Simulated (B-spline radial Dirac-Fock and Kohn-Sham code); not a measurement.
Model: Dirac-Fock ΔSCF + Breit + QED. Program: a radial atomic solver. Correlation and solid-state effects are left out.

Q: Identify the element and charge state from the binding energies below (tabulated ground configuration; the least bound level is included).

```
level  binding energy (eV)
   M5               3478.4
   N4                861.5
   N5                823.8
   O2                374.5
   O3                327.6
   O5                224.3
   P1                164.7
```

A: Th¹⁰⁺: Z = 90 with 80 electrons, [Xe] 4f14 5d10 6s2.

Q: An atom or ion in its tabulated ground configuration has these computed binding energies (the last is its least bound level). Which is it?

| level | binding energy (eV) |
| --- | --- |
| 1s | 38442.1 |
| 2s | 6964.9 |
| 2p1/2 | 6600.7 |
| 3s | 2199.1 |
| 3p1/2 | 2047.5 |
| 3p3/2 | 1969.5 |
| 3d5/2 | 1694.9 |

A: Ba²⁸⁺: Z = 56 with 28 electrons, [Ar] 3d10. The hydrogen-like estimate √(E/Ry) = 53.2 for the K level lies 2.8 below Z (screening lowers it, relativity raises it); the outermost level, at 1694.9 eV, fixes the charge.
